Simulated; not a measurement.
Program: an electronic-structure code.

input.yaml

```yaml
crystal:
  periodic: [false, false, false]
  atoms:
    - { symbol: B, position_ang: [-0.099722, 0.125194, 0.096418] }
    - { symbol: "N", position_ang: [-0.007416, -0.118638, 1.45144] }
    - { symbol: H, position_ang: [-0.849336, -0.289138, 1.966158] }
    - { symbol: H, position_ang: [0.828383, -0.012521, 2.018294] }
    - { symbol: Cl, position_ang: [1.459436, 0.474579, -0.823519] }
    - { symbol: "N", position_ang: [-1.307682, -0.050823, -0.720798] }
    - { symbol: H, position_ang: [-2.251962, -0.07122, -0.370725] }
    - { symbol: H, position_ang: [-1.306275, 0.111184, -1.729184] }
basis:
  gaussian: { orbitals: def2-SVP }
hamiltonian:
  xc: pbe0
md:
  timestep: 0.5
  n_steps: 25
  ensemble: npt_langevin
  temperature: 300.0
  initial_velocities: maxwell_boltzmann
  seed: 249775
  pressure: 1.0
```

Launched with:

```bash
$ dft run input.yaml --threads 1 --pin off --max-ram 2048MiB --backend cpu --events-out ev --progress --plain --runs-dir out
```

**Question.** Does this input run?

**Answer.** The input was rejected before any iteration.

```
Error: invalid value for `basis.gaussian`: such a run doesn't read md.pressure; remove what it names
```

Time and hardware: the PBE0/def2-SVP dynamics run behind this (8 atoms in its input) lasted 0.02 s of wall time on one thread of Intel Xeon 6975P-C (Granite Rapids). The host was shared, so the time is rough. The program was a development build.
